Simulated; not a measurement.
Nb(NEt)(OMe)3 (C5H14NNbO3), relaxed as a singlet with RKS r2SCAN-D4/def2-SVP, starting from the GFN2-xTB geometry. Force threshold 0.03 eV/Å.

In the def2 sets Nb takes a core potential; there is no spin–orbit coupling.

Start:

| atom | x (Å) | y (Å) | z (Å) |
| --- | --- | --- | --- |
| Nb1 | 0.7765 | 0.3235 | -0.3610 |
| N2 | -0.6921 | 0.2501 | 0.6371 |
| C3 | -1.8709 | -0.0365 | 1.3709 |
| C4 | -2.3961 | -1.4297 | 1.0001 |
| H5 | -1.6571 | -0.0021 | 2.4502 |
| H6 | -2.6418 | 0.7173 | 1.1499 |
| H7 | -3.3038 | -1.6633 | 1.5506 |
| H8 | -2.6006 | -1.4592 | -0.0693 |
| H9 | -1.6303 | -2.1696 | 1.2288 |
| O10 | 1.6477 | -1.2992 | -0.3326 |
| C11 | 1.9269 | -2.6149 | -0.0180 |
| H12 | 1.1810 | -3.2823 | -0.4767 |
| H13 | 1.9073 | -2.7596 | 1.0734 |
| H14 | 2.9231 | -2.8919 | -0.3919 |
| O15 | 1.7926 | 1.6990 | 0.3670 |
| C16 | 2.0139 | 2.7198 | 1.2740 |
| H17 | 1.1364 | 2.8486 | 1.9283 |
| H18 | 2.2022 | 3.6628 | 0.7405 |
| H19 | 2.8918 | 2.4897 | 1.8954 |
| O20 | 0.2272 | 0.7207 | -2.1008 |
| C21 | -0.7577 | 0.9893 | -3.0353 |
| H22 | -1.7388 | 1.0828 | -2.5429 |
| H23 | -0.8055 | 0.1770 | -3.7754 |
| H24 | -0.5318 | 1.9278 | -3.5625 |

| step | energy (eV) | largest force component (eV/Å) | SCF passes |
| --- | --- | --- | --- |
| 1 | -14583.4387 | 1.743 | 24 |
| 2 | -14583.5920 | 0.564 | 22 |
| 3 | -14583.6094 | 0.115 | 23 |
| 4 | -14583.6277 | 0.330 | 22 |
| 5 | -14583.6354 | 0.181 | 22 |
| 6 | -14583.6388 | 0.088 | 23 |
| 7 | -14583.6406 | 0.012 | 22 |
| 8 | -14583.6414 | 0.049 | 22 |
| 9 | -14583.6417 | 0.104 | 22 |
| 10 | -14583.6426 | 0.063 | 23 |
| 11 | -14583.6438 | 0.077 | 22 |
| 12 (rejected) | -14583.6438 | 0.200 | 21 |
| 13 (rejected) | -14583.6422 | 0.177 | 22 |
| 14 | -14583.6446 | 0.008 | 23 |
| 15 | -14583.6457 | 0.052 | 21 |
| 16 (rejected) | -14583.6442 | 0.260 | 22 |
| 17 (rejected) | -14583.6453 | 0.130 | 22 |
| 18 | -14583.6463 | 0.011 | 23 |
| 19 | -14583.6473 | 0.058 | 22 |
| 20 (rejected) | -14583.6466 | 0.212 | 22 |
| 21 | -14583.6477 | 0.072 | 22 |
| 22 | -14583.6488 | 0.034 | 22 |
| 23 | -14583.6490 | 0.138 | 21 |
| 24 | -14583.6499 | 0.055 | 24 |
| 25 | -14583.6505 | 0.026 | 23 |

Force components are those of the run's own axes.

End:

```xyz
24

Nb    0.8881    0.3487   -0.4791
N    -0.5496    0.1488    0.5333
C    -1.7188   -0.0587    1.3239
C    -2.3832   -1.4064    1.0497
H    -1.4602    0.0089    2.3995
H    -2.4472    0.7558    1.1365
H    -3.2841   -1.5371    1.6707
H    -2.6767   -1.4824   -0.0090
H    -1.6885   -2.2328    1.2681
O     1.8470   -1.2983   -0.4734
C     1.8525   -2.6126    0.0002
H     1.6433   -3.3204   -0.8225
H     1.0923   -2.7642    0.7891
H     2.8427   -2.8630    0.4205
O     1.9360    1.7590    0.2598
C     1.9943    2.7025    1.2887
H     1.1150    2.6325    1.9558
H     2.0317    3.7244    0.8705
H     2.9041    2.5508    1.8970
O     0.3009    0.7830   -2.2401
C    -0.8261    0.9948   -3.0378
H    -1.7623    0.8676   -2.4627
H    -0.8383    0.2819   -3.8818
H    -0.8131    2.0171   -3.4568
```

By distances, no bond broke or formed. The bond that changes most is Nb1–O10, from 1.84 to 1.91 Å (atoms count from 1).

The force fell under the threshold at step 7, but the optimiser went on and released 0.010 eV more. No frequencies were taken in this run, so the end may be a saddle point.

Hardware: 2 threads of AMD EPYC 7R13 on a shared host and a share (18 GiB) of an NVIDIA H100 80GB HBM3. Wall time 72 s, peak host memory 0.9 GiB.
